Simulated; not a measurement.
`C=C(C)[SiH2]F`, charge 0, multiplicity 1.

(1) Give a relaxed structure at PBE0-D4/def2-TZVP. (An estimate is asked.)

Answers

(1) The calculation gave: 
Cartesian coordinates in Å:
```
C 0.3070 -1.5512 0.1804
C 0.1772 -0.2312 0.0619
C 1.3139 0.7164 0.3043
Si -1.4684 0.4798 -0.4217
F -2.5209 -0.7108 -0.6241
H -0.5224 -2.2278 0.0025
H 1.2549 -2.0059 0.4618
H 1.5297 1.3146 -0.5870
H 1.0777 1.4237 1.1061
H 2.2252 0.1817 0.5821
H -1.9971 1.3811 0.6345
H -1.3767 1.2297 -1.7010
```
Point group Cs.
This is one stationary point; other conformers may exist.

Wall-clock time of a run on this molecule (12 atoms): PBE0-D4/def2-TZVP relaxation, 22 s. It ran on 4 threads of Arm Neoverse V2. The host was shared with other jobs. The program was a development build.
